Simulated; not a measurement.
Reactions of C2H7AlClN, SMILES `C[NH][Al]([CH3])[Cl]`.

Isolated molecules relaxed with PBE0-D4/def2-TZVP; ΔE leaves out vibrations. CCSD(T)/CBS is the MP2 limit (def2-TZVPP, def2-QZVPP) plus CCSD(T) − MP2 in def2-TZVPP, frozen cores. This one scheme is used for every species, atoms too. DFT in def2-TZVPP. No spin–orbit coupling; open shells (•) take unrestricted orbitals. Spin–orbit coupling would lower the free atoms: a little for Al, C, Cl. def2 core potentials past Kr. For I, Sn outer-core shells are correlated without core-valence functions, so the limit isn't a true one: a few kJ/mol of doubt a bond, and 10 to 20 or more in all where bonds break to atoms. One conformer a species, not always the lowest.

```tsv
reaction	PBE-D4 (kcal/mol)	CCSD(T)/CBS(def2) (kcal/mol)
`C[NH][Al]([CH3])[Cl]` + `CNCO` → `CNCOC` + `C[NH][AlH][Cl]`	19.4	20.2
`C[NH][Al]([CH3])[Cl]` + HI → `[CH3][Al]([Cl])[I]` + CH₃NH₂	-14.4	-15.0
`C[NH][Al]([CH3])[Cl]` + SiH₄ → `C[NH][Al]([CH3])[SiH3]` + HCl	34.7	39.5
`C[NH][Al]([CH3])[Cl]` + H–F → `C[NH][Al]([CH3])[F]` + HCl	-3.8	-3.9
`C[NH][Al]([CH3])[Cl]` → `[CH3][AlH][Cl]` + `C=N`	52.7	52.8
`C[NH][Al]([CH3])[Cl]` → Al• + 2 C• + Cl• + 7 H• + N•	1059.4	1046.4
`C[NH][Al]([CH3])[Cl]` + HCl → `C[NH][Al]([Cl])[Cl]` + CH₄	-36.9	-38.8
`C[NH][Al]([CH3])[Cl]` + H–F → `C[NH][Al]([F])[Cl]` + CH₄	-40.7	-42.9
`C[NH][Al]([CH3])[Cl]` + `O=C/C=C\O` → `[CH3][Al-]1([Cl])[O]C=CC=[O+]1` + CH₃NH₂	-36.2	-40.5
`C[NH][Al]([CH3])[Cl]` + `[NH2][SnH2][OH]` → `C[NH][SnH2][OH]` + `[CH3][Al]([NH2])[Cl]`	-1.3	-1.7
```

Largest T1 diagnostic: 0.018, for `O=C/C=C\O`.

Wall times of runs on species here (2 to 15 atoms): PBE-D4/def2-TZVPP single point (22 runs), 0.2 to 6 s each on 2 to 4 threads, plus one NVIDIA H100 GPU for one of the runs; PBE0-D4/def2-TZVP vibrational analysis (20 runs), 1.2 s to 4.2 min each on 2 to 4 threads, plus one NVIDIA H100 GPU for one of the runs. They ran on various AMD EPYC and Arm Neoverse processors (where recorded). Some hosts and some GPUs were shared, so the times are rough. The program was a development build.
